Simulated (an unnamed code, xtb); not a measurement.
Molecule: CNO, net charge 0, doublet state. SMILES: [N]=C=O

Atoms: N1, C2, O3. Bonds: N1-C2, C2-O3.

Optimised bond lengths (Å) and angles (degrees) at several levels: GFN-FF with xtb; GFN1-xTB with xtb; GFN2-xTB with xtb; SVWN5/def2-TZVP with the unnamed code; PBE/def2-TZVP with the unnamed code; r2SCAN/def2-TZVP with the unnamed code; PBE0/def2-TZVP with the unnamed code.

```csv
coordinate,GFN-FF,GFN1-xTB,GFN2-xTB,SVWN5/def2-TZVP,PBE/def2-TZVP,r2SCAN/def2-TZVP,PBE0/def2-TZVP
N1-C2,1.232,1.205,1.200,___,1.233,1.227,1.222
C2-O3,1.145,1.164,1.162,___,1.188,1.176,1.171
N1-C2-O3,180.0,180.0,180.0,___,180.0,180.0,180.0
```

Problem. Fill in the missing entries.

Solution. 
- N1-C2, SVWN5/def2-TZVP: 1.222
- C2-O3, SVWN5/def2-TZVP: 1.180
- N1-C2-O3, SVWN5/def2-TZVP: 180.0
